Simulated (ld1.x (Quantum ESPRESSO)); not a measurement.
## Which change was made? (Fm, TM)

ld1.x (Quantum ESPRESSO) 7.5 input, shortened:

```
&input
   title='Fm', zed=100., rel=1, dft='PZ', iswitch=3,
   config='[Rn] 5f12 6d0.5 7s1.5 7p0'
 /
 &inputp
   pseudotype=2, tm=.true., lloc=2,
   nlcc=.true., new_core_ps=.true., rcore=0.85
 /
4
7S  1  0   1.50   0.00  3.00  3.00  0.0
7P  2  1   0.00   0.00  3.10  3.10  0.0
5F  4  3  12.00   0.00  1.35  1.35  0.0
6D  3  2   0.50   0.00  4.00  4.00  0.0
 &test
   configts(1)='5f12 6d0.5 7s1.5 7p0'
 /
```

Cutoffs, loose and tight: the cutoffs (Ry, on a coarse ladder) from which the occupation-weighted sum of valence levels, in a spherical-Bessel basis at the reference potential, stays within 10 and 1 mRy of its value at 400 Ry. They do not see the model core or the augmentation charge, which bear on the density cutoff. Test errors are all-electron minus pseudo excitation energies from the reference, over the configurations 5f12 6d0 7s2 7p0; 5f12 6d0 7s1 7p0; 5f12 6d0 7s0 7p0; 5f11 6d1 7s1 7p0; 5f12 6d0 7s1 7p1; 5f12 6d0 7s0 7p1; 5f11 6d0 7s2 7p0 (two spin-polarised tests are not counted in the largest error); variants that change the core or the reference have their own tests. The largest error is taken over the tests solved by every variant that gives reliable tests at all, those not shown here included: 5f12 6d0 7s0 7p0; 5f12 6d0 7s0 7p1; 5f12 6d0 7s2 7p0.

The base gives: outcome: generated; cutoff, loose: 160 Ry; cutoff, tight: 260 Ry; bound ghosts: s; largest test error (meV): +117.

On the changes marked as counting shells twice: ld1.x takes every shell without a wave as core, so the model core holds the marked electrons as well and exchange and correlation see them twice. This cancels in the reference configuration, but the file is broken for other ones, and its errors say nothing about a proper core correction.

Q: After one change the result is: outcome: generated, misses its reference levels by 0.22 eV; cutoff, loose: 160 Ry; cutoff, tight: 260 Ry; bound ghosts: none; largest test error (meV): -1263. Which change was it?
A. local potential the s channel
B. core [Xe] 4f14 5d10, valence charge 22; reference 5f12 6s2 6p6 6d0 7s1.5 7p0; waves now 6p (bound): rc 2.10 bohr; 6d (bound): rc 3.05 bohr; 5f (bound): rc 1.30 bohr; 6s (bound): rc 1.55 bohr; local potential the s channel; core correction Bessel-smoothed model core, default radius (core density twice the valence density) (7s counted twice)
C. all radii but the core radius scaled by about 1.29 (s 3.86, p 3.98, d 5.14, f 1.74 bohr)

A: B. The others give: all radii but the core radius scaled by about 1.29 (s 3.86, p 3.98, d 5.14, f 1.74 bohr) → outcome: generated; cutoff, loose: 120 Ry; cutoff, tight: 200 Ry; bound ghosts: none; largest test error (meV): -68 | local potential the s channel → outcome: generated; cutoff, loose: 160 Ry; cutoff, tight: 260 Ry; bound ghosts: p; largest test error (meV): -98.

Cost: 4 timed runs behind this took 2.8 to 4.7 s of wall time each, on one thread (processor not recorded).
